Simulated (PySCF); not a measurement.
PySCF input for In(H)2(Me)(NH3) (CH8InN), SMILES N.[CH3][InH2] (of its parts, which are bonded in the computed structure), neutral, multiplicity 1, TDA-PBE/def2-SVPD. Geometry optimised at PBE0-D3(BJ)/def2-SVP. The structure was generated by enumeration; whether it is a known compound was not checked. The def2 effective core potentials stand for the cores of In; spin–orbit coupling is left out.

```python
import numpy as np
from pyscf import gto, scf, dft, tdscf

mol = gto.M(
    atom='''
    In   -0.27110087   -0.17333709    0.26727859
    H     0.43644187   -1.41056471    1.28069724
    H    -1.85156427   -0.45905390   -0.42480005
    C     0.44800892    1.87813758    0.44593530
    H    -0.00525304    2.36231074    1.32499927
    H     0.17882185    2.47725188   -0.43776644
    H     1.54083328    1.91162181    0.57614649
    N     0.97229929   -0.73928753   -1.71738637
    H     0.73003328   -0.12687812   -2.49543628
    H     0.78380800   -1.69706029   -2.01097688
    H     1.97667286   -0.65792280   -1.56342158
    ''',
    basis='def2-SVPD',
    ecp={'In': 'def2-svp'},
    charge=0,
    spin=0,
    max_memory=1600,
    verbose=4,
)
mf = dft.RKS(mol, xc='pbe').density_fit(auxbasis='def2-universal-jkfit')
mf.grids.level = 3
mf.conv_tol = 1e-9
mf.max_cycle = 100
mf.kernel()
mf.grids = dft.Grids(mol).set(level=1).build(with_non0tab=True)  # coarser grid for the response kernel
td = tdscf.TDA(mf)
td.singlet = True
td.nstates = 10
td.conv_tol = 1e-4
td.positive_eig_threshold = 1e-6
td.kernel(x0=td.get_init_guess(mf, 15))
td.analyze()
tt = tdscf.TDA(mf)
tt.singlet = False
tt.nstates = 4
tt.conv_tol = 1e-4
tt.positive_eig_threshold = 1e-6
tt.kernel(x0=tt.get_init_guess(mf, 9))
tt.analyze(verbose=3)
```

Output:

```
PySCF version 2.14.0

[INPUT] verbose = 4
[INPUT] num. atoms = 11
[INPUT] num. electrons = 42
[INPUT] charge = 0
[INPUT] spin (= nelec alpha-beta = 2S) = 0
[INPUT] symmetry False subgroup None
[INPUT] Mole.unit = angstrom
[INPUT] Symbol           X                Y                Z      unit          X                Y                Z       unit  Magmom
[INPUT]  1 In    -0.271100870000  -0.173337090000   0.267278590000 AA   -0.512306396431  -0.327559627329   0.505083334060 Bohr   0.0
[INPUT]  2 H      0.436441870000  -1.410564710000   1.280697240000 AA    0.824755603593  -2.665580982877   2.420167032086 Bohr   0.0
[INPUT]  3 H     -1.851564270000  -0.459053900000  -0.424800050000 AA   -3.498949372330  -0.867486147413  -0.802755752202 Bohr   0.0
[INPUT]  4 C      0.448008920000   1.878137580000   0.445935300000 AA    0.846614160162   3.549165650453   0.842695586276 Bohr   0.0
[INPUT]  5 H     -0.005253040000   2.362310740000   1.324999270000 AA   -0.009926806921   4.464120319719   2.503885735549 Bohr   0.0
[INPUT]  6 H      0.178821850000   2.477251880000  -0.437766440000 AA    0.337924321588   4.681327594764  -0.827258678126 Bohr   0.0
[INPUT]  7 H      1.540833280000   1.911621810000   0.576146490000 AA    2.911752902815   3.612441674645   1.088759073729 Bohr   0.0
[INPUT]  8 N      0.972299290000  -0.739287530000  -1.717386370000 AA    1.837379369209  -1.397050959006  -3.245389889361 Bohr   0.0
[INPUT]  9 H      0.730033280000  -0.126878120000  -2.495436280000 AA    1.379562961018  -0.239764898000  -4.715691130503 Bohr   0.0
[INPUT] 10 H      0.783808000000  -1.697060290000  -2.010976880000 AA    1.481182454243  -3.206979164975  -3.800195546032 Bohr   0.0
[INPUT] 11 H      1.976672860000  -0.657922800000  -1.563421580000 AA    3.735370343261  -1.243293903107  -2.954438603435 Bohr   0.0

nuclear repulsion = 139.540067893849
number of shells = 60
number of NR pGTOs = 207
number of NR cGTOs = 136
basis = def2-SVPD
ecp = {'In': 'def2-svp'}


[settings echo left out]
init E= -265.89491284407
  HOMO = -0.693443257784237  LUMO = -0.50642371377617  gap/eV = 5.08906
cycle= 1 E= -286.17707164282  delta_E= -20.3  |g|= 2.41  |ddm|= 15.8
  HOMO = 0.0827589288994143  LUMO = 0.0899851876164278  gap/eV = 0.19664
cycle= 2 E= -245.832072978756  delta_E= 40.3  |g|= 7.89  |ddm|= 63.7
  HOMO = -0.328029690928432  LUMO = -0.170628787332708  gap/eV = 4.28310
cycle= 3 E= -287.105375850819  delta_E= -41.3  |g|= 1.26  |ddm|= 65.2
  HOMO = -0.235643411410594  LUMO = -0.0914122007544016  gap/eV = 3.92473
cycle= 4 E= -287.232609372413  delta_E= -0.127  |g|= 1.21  |ddm|= 3.71
  HOMO = -0.192887219595398  LUMO = -0.0477790232725006  gap/eV = 3.94860
cycle= 5 E= -287.576049025082  delta_E= -0.343  |g|= 0.154  |ddm|= 1.39
  HOMO = -0.21257652452793  LUMO = -0.0422540901821975  gap/eV = 4.63471
cycle= 6 E= -287.581544405163  delta_E= -0.0055  |g|= 0.0548  |ddm|= 0.273
  HOMO = -0.210640146322301  LUMO = -0.0444647118649204  gap/eV = 4.52186
cycle= 7 E= -287.582689143612  delta_E= -0.00114  |g|= 0.00722  |ddm|= 0.111
  HOMO = -0.210347663194931  LUMO = -0.0444536143747207  gap/eV = 4.51421
cycle= 8 E= -287.582702200526  delta_E= -1.31e-05  |g|= 0.00364  |ddm|= 0.0151
  HOMO = -0.209986726986704  LUMO = -0.0445379240405366  gap/eV = 4.50209
cycle= 9 E= -287.582705571812  delta_E= -3.37e-06  |g|= 0.00122  |ddm|= 0.00524
  HOMO = -0.210065523522223  LUMO = -0.0445324592136078  gap/eV = 4.50438
cycle= 10 E= -287.582705961695  delta_E= -3.9e-07  |g|= 0.000113  |ddm|= 0.00151
  HOMO = -0.210076783423192  LUMO = -0.044537157957091  gap/eV = 4.50456
cycle= 11 E= -287.582705966419  delta_E= -4.72e-09  |g|= 2.12e-05  |ddm|= 0.000283
  HOMO = -0.21007673835353  LUMO = -0.0445387249771318  gap/eV = 4.50452
cycle= 12 E= -287.582705966642  delta_E= -2.23e-10  |g|= 6.69e-06  |ddm|= 5.68e-05
  HOMO = -0.210075771528574  LUMO = -0.0445379385343596  gap/eV = 4.50451
Extra cycle  E= -287.582705966641  delta_E= 4.55e-13  |g|= 7.86e-06  |ddm|= 2.41e-05
converged SCF energy = -287.582705966641
tot grids = 38168
Overwritten attributes  positive_eig_threshold  of <class 'pyscf.tdscf.rks.TDA'>


******** <class 'pyscf.tdscf.rks.TDA'> for <class 'pyscf.df.df_jk.DFRKS'> ********
nstates = 10 singlet
deg_eia_thresh = 1.000e-03
wfnsym = None
conv_tol = 0.0001
eigh lindep = 1e-12
eigh level_shift = 0
eigh max_cycle = 100


Excitation energies (eV)
[4.53367829 4.77334239 5.73081046 5.9045761  6.31559368 6.48361113
 6.49465006 6.51119224 6.67167046 6.762918  ]

** Singlet excitation energies and oscillator strengths **
Excited State   1:      4.53368 eV    273.47 nm  f=0.0014
      21 -> 22       -0.70656
Excited State   2:      4.77334 eV    259.74 nm  f=0.0056
      20 -> 22        0.70617
Excited State   3:      5.73081 eV    216.35 nm  f=0.0330
      21 -> 23        0.67743
      21 -> 24       -0.18070
Excited State   4:      5.90458 eV    209.98 nm  f=0.0060
      20 -> 23        0.68846
      20 -> 24       -0.12263
Excited State   5:      6.31559 eV    196.31 nm  f=0.0262
      21 -> 24        0.11427
      21 -> 25       -0.69465
Excited State   6:      6.48361 eV    191.23 nm  f=0.1802
      19 -> 22        0.10495
      20 -> 26       -0.12223
      21 -> 23        0.14420
      21 -> 24        0.61136
      21 -> 27       -0.17872
Excited State   7:      6.49465 eV    190.90 nm  f=0.0231
      20 -> 24       -0.23973
      20 -> 25       -0.10983
      21 -> 26        0.65249
Excited State   8:      6.51119 eV    190.42 nm  f=0.0228
      20 -> 24       -0.41388
      20 -> 25       -0.51281
      21 -> 26       -0.24085
Excited State   9:      6.67167 eV    185.84 nm  f=0.1189
      19 -> 22        0.61357
      20 -> 26       -0.29642
      21 -> 24       -0.12695
Excited State  10:      6.76292 eV    183.33 nm  f=0.0679
      19 -> 22       -0.30060
      20 -> 26       -0.61864
      21 -> 27        0.12171

** Transition electric dipole moments (AU) **
state          X           Y           Z        Dip. S.      Osc.
  1        -0.0283      0.0749      0.0807      0.0129      0.0014
  2         0.1658     -0.0689      0.1236      0.0475      0.0056
  3         0.0821      0.4557      0.1428      0.2347      0.0330
  4         0.1551     -0.0636      0.1158      0.0415      0.0060
  5        -0.1537     -0.3820     -0.0074      0.1696      0.0262
  6         0.4345      0.9691     -0.0800      1.1343      0.1802
  7         0.3199     -0.0352      0.2033      0.1449      0.0231
  8         0.2764     -0.1408      0.2154      0.1426      0.0228
  9         0.2830     -0.4729     -0.6510      0.7275      0.1189
 10        -0.3620      0.0960      0.5190      0.4096      0.0679

WARN: ECP detected. Skipping calculation of transition velocity and magnetic dipole moments, which have not yet been implemented.



******** <class 'pyscf.tdscf.rks.TDA'> for <class 'pyscf.df.df_jk.DFRKS'> ********
nstates = 4 triplet
deg_eia_thresh = 1.000e-03
wfnsym = None
conv_tol = 0.0001
eigh lindep = 1e-12
eigh level_shift = 0
eigh max_cycle = 100


Excitation energies (eV)
[4.44902505 4.64710123 5.37032237 5.57817225]

** Triplet excitation energies and oscillator strengths **
Excited State   1:      4.44903 eV    278.68 nm  f=0.0000
Excited State   2:      4.64710 eV    266.80 nm  f=0.0000
Excited State   3:      5.37032 eV    230.87 nm  f=0.0000
Excited State   4:      5.57817 eV    222.27 nm  f=0.0000
```

The run converged.

Cost: about 40 core-seconds (a rough figure).
